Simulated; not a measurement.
All-electron atom: Ra LVII in [Ar] 3d10 4s2 4p2.

Calculated with a radial shooting solver on a logarithmic mesh with Libxc functionals: scalar-relativistic Kohn-Sham, LDA (Slater exchange, Perdew-Wang correlation), spin-polarised, spherical densities, finite nucleus; open shells are filled with parallel spins first (spin-orbit coupling, left out, can overturn this in heavy ions); Fermi nuclear charge, rms radius 5.7211 fm.

Energy parts (Ry):
part                        energy
total                  -44889.2307
kinetic                 52537.5909
electron-nucleus      -104538.9868
Hartree                  7704.7795
exchange-correlation     -592.6143

Orbitals (lengths in bohr, moments of r in powers of bohr):
orbital  occ.  eigenvalue (Ry)      <r^2>
1s up       1        -7884.769  0.0002966
1s down     1        -7884.547  0.0002966
2s up       1        -1640.144   0.004442
2s down     1        -1640.008   0.004442
2p up       3        -1420.491   0.003878
2p down     3        -1420.309   0.003878
3s up       1        -571.7776    0.02760
3s down     1        -571.5709    0.02759
3p up       3        -509.4459    0.02878
3p down     3        -509.2156    0.02875
3d up       5        -453.8875    0.02352
3d down     5        -453.6806    0.02350
4s up       1        -279.6849     0.1061
4s down     1        -278.7681     0.1061
4p up       2        -256.1519     0.1147
4p down     0        -255.2280     0.1147
4d up       0        -234.0840     0.1122
4d down     0        -233.2034     0.1122
5s up       0        -165.3057     0.2938
5s down     0        -164.8357     0.2950
5p up       0        -154.1333     0.3183
5p down     0        -153.7048     0.3196

The highest occupied level is 4p up at -3485.1 eV. Summed over all electrons, <r^2> = 0.9372 bohr^2, which gives a Langevin (diamagnetic) susceptibility term of -0.742 x 10^-6 cm^3/mol. The electron density at the nucleus is 4.836e+06 e/bohr^3 (large components only). For comparison, the ionisation energy in NIST's Atomic Spectra Database is 3682 eV (theoretical). In exact Kohn-Sham theory the highest level is minus the ionisation energy, but local and semilocal functionals leave it too shallow, through self-interaction and a potential that decays too fast; potentials with the right tail come closer. The density falls to 0.001 e/bohr^3 at r = 0.79 bohr. The spin density at the nucleus is -113.73 e/bohr^3 (1s -66.66, 2s 14.83, 3s -14.19, 4s -47.71). Spin moment in Bohr magnetons: 2.

The run behind this needed 0.15 s on one thread (processor not recorded).
